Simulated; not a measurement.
Q: The mean radii <r> (bohr) of the occupied orbitals of an atom or ion are listed with their occupations. Method: non-relativistic Kohn-Sham, LB94 model potential, spin-polarised, spherical densities, point nucleus; computed with a radial shooting solver on a logarithmic mesh with Libxc functionals.

| orbital | occ. | <r> |
|---|---|---|
| 1s down | 1 | 0.01507 |
| 1s up | 1 | 0.01508 |
| 2s up | 1 | 0.06129 |
| 2s down | 1 | 0.06136 |
| 2p up | 2 | 0.05138 |

Name the element and its charge. Open shells, if any, are filled with parallel spins first.

A: Z = 100, fermium, charge +94: Fm94+ in [He] 2s2 2p2. The 1s radius gives Z: for a bare nucleus <r> = 1.5/Z, 0.015 bohr for Z = 100, and screening makes it slightly larger (0.01507 here). The occupations add up to 6, and the charge is Z minus that.

Run time: the calculation behind this took 0.06 s on one thread (processor not recorded).
